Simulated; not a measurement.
C3H7BO can be A, `B/C(O)=C/C`, or B, `CB1OC1C`.

Calculated with an electronic-structure code (gas phase, PBE0-D4/def2-TZVP geometries, no zero-point term in ΔE). CCSD(T)/CBS adds triple-zeta CCSD(T) − MP2 to the extrapolated MP2 energy (def2 sets, frozen cores). Functionals use def2-TZVPP. B3LYP here is the variant with VWN-RPA as its local correlation; programs differ in this. Each species was taken in one conformer, which may not be the lowest.

(1) Which is lower in electronic energy at CCSD(T)/CBS, and by how much? (Estimate.)

(2) Give E(B) − E(A) in kcal/mol with PBE-D4, CCSD/def2-TZVPP, PBE0-D4, MP2/def2-TZVPP, HF/def2-TZVPP, B3LYP, B3LYP-D4. (An estimate is asked.)

Largest T1 diagnostic: 0.013.

## Answers

(1) The calculation gave: B, by 29.4 kcal/mol.

(2) Computed: PBE-D4 -30.3, CCSD/def2-TZVPP -30.0, PBE0-D4 -30.9, MP2/def2-TZVPP -31.8, HF/def2-TZVPP -25.3, B3LYP -28.2, B3LYP-D4 -27.5. None reverses the order clearly.

In def2-TZVPP, CCSD(T) changes the Hartree–Fock value by −4.5 kcal/mol (the triples alone add +0.2 kcal/mol) and MP2 changes it by −6.5 kcal/mol.

Wall times of runs on species here (12 atoms): PBE-D4/def2-TZVPP single point (2 runs), 2.5 to 2.8 s each; CCSD(T)/def2-TZVPP single point (2 runs), 2.7 to 2.8 min each. They ran on 4 threads of Arm Neoverse V1 (where recorded). Some hosts were shared, so the times are rough. The program was a development build.
